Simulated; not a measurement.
Here is a job for the program.
Input:
```yaml
crystal:
  periodic: [false, false, false]
  atoms:
    - {symbol: P, position_ang: [0.00298876, -0.00086836, 0.11361593]}
    - {symbol: H, position_ang: [-0.02221062, 1.04462925, -0.84419066]}
    - {symbol: H, position_ang: [-0.02262082, -1.03160389, -0.86004835]}
basis:
  gaussian:
    orbitals: cc-pVTZ
total_charge: 1
magnetization: {spin_polarized: false}
correlation: {method: mp2}
```

### Question
What does this run give for the number of basis functions, total energy, MP2 correlation energy?

### Answer

The number of basis functions is 62. The total energy is -341.6655 Eh and the MP2 correlation energy comes out as -0.1212 Eh.
